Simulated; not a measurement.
Results of a calculation; reference values are marked as such.
Isoelectronic series with 60 electrons, each ion in its NIST ground configuration. Level of theory: Dirac Kohn-Sham, BLYP, spin-unpolarised, spherical densities, finite nucleus; open shells are shared between the two j in proportion to 2j + 1; Fermi nuclear charge, rms radius of each element as measured or else 0.836 A^(1/3) + 0.57 fm (a radial shooting solver on a logarithmic mesh with Libxc functionals). Total energies (hartree) and orbital eigenvalues (eV) (* marks an orbital that is empty in some or all of the ions):

ion	configuration	E (hartree)	5p3/2*	5p1/2*	4f7/2	4f5/2
Lu11+	[Kr] 4d10 4f12 5s2	-14542.2409	-197.6903	-208.7951	-203.5561	-205.3691
Au19+	[Kr] 4d10 4f12 5s2	-18907.2673	-435.1962	-461.8839	-524.8614	-529.2393
Fr27+	[Kr] 4d10 4f14	-24002.1127	-739.9793	-792.0961	-932.0190	-940.3638
Am35+	[Kr] 4d10 4f14	-29899.8362	-1129.138	-1224.647	-1474.798	-1489.638
Lr43+	[Kr] 4d10 4f14	-36716.7134	-1595.394	-1759.829	-2127.573	-2151.921

4f7/2 drops below 5p1/2 between Lu11+ and Au19+. 4f5/2 drops below 5p1/2 between Lu11+ and Au19+.

Cost: 5 timed runs behind this needed 0.11 to 0.14 s of wall time each (median 0.11 s), on one thread (processor not recorded).
